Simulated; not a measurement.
Species: H I. Configuration: 1s1 (the NIST ground configuration). Method: Dirac Kohn-Sham, SOGGA, spin-unpolarised, spherical densities, point nucleus; computed with a radial shooting solver on a logarithmic mesh with Libxc functionals.

X-ray form factor f0, the Fourier transform of the density (f0(0) = 1):

| sin(theta)/lambda (1/angstrom) | f0 (electrons) |
|---|---|
| 0.05 | 0.934 |
| 0.1 | 0.775 |
| 0.15 | 0.591 |
| 0.2 | 0.430 |
| 0.25 | 0.306 |
| 0.3 | 0.217 |
| 0.4 | 0.112 |
| 0.5 | 0.061 |
| 0.6 | 0.035 |
| 0.8 | 0.013 |
| 1 | 0.006 |
| 1.25 | 0.003 |
| 1.5 | 0.001 |
| 2 | 0.000 |

The calculation behind this took 0.02 s of wall time on one thread (processor not recorded).
